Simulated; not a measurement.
The cluster C₁₀. The state is a singlet with charge 0. Geometry PBE-D4/def2-SVP; atoms count from 1.

```xyz
10

C    -1.7663    0.8653   -0.0668
C    -1.8054   -0.7629    0.1787
C    -0.6806   -1.4438    0.2410
C     1.8053    0.7628   -0.1785
C    -0.6105    1.4809   -0.1997
C     2.8804   -0.0824   -0.0887
C     0.6105   -1.4809    0.1996
C    -2.8803    0.0824    0.0886
C     0.6806    1.4438   -0.2406
C     1.7663   -0.8653    0.0665
```

The restricted singlet is unstable towards broken spin symmetry in Hartree–Fock (as tested in another run); at PBE0-D4/def2-TZVP this wasn't settled. Another isomer (singlet) lies 1.97 eV lower at PBE0-D4/def2-TZVP; other spin states weren't run for this one.

Estimate the Mulliken populations from the PBE0/def2-TZVP orbitals of the program.


```csv
atom,charge (e)
C1,0.17
C2,0.17
C3,-0.08
C4,0.17
C5,-0.08
C6,-0.18
C7,-0.08
C8,-0.18
C9,-0.08
C10,0.17
```
Mulliken values depend strongly on the basis.

And the Mayer bond orders between heavy atoms (over 0.3)?

C1–C2 0.56 (1.65 Å); C1–C5 1.72 (1.32 Å); C1–C8 0.99 (1.37 Å); C2–C3 1.72 (1.32 Å); C2–C8 0.99 (1.37 Å); C3–C7 1.93 (1.29 Å); C4–C6 0.99 (1.37 Å); C4–C9 1.72 (1.32 Å); C4–C10 0.56 (1.65 Å); C5–C9 1.93 (1.29 Å); C6–C10 0.99 (1.37 Å); C7–C10 1.72 (1.32 Å).
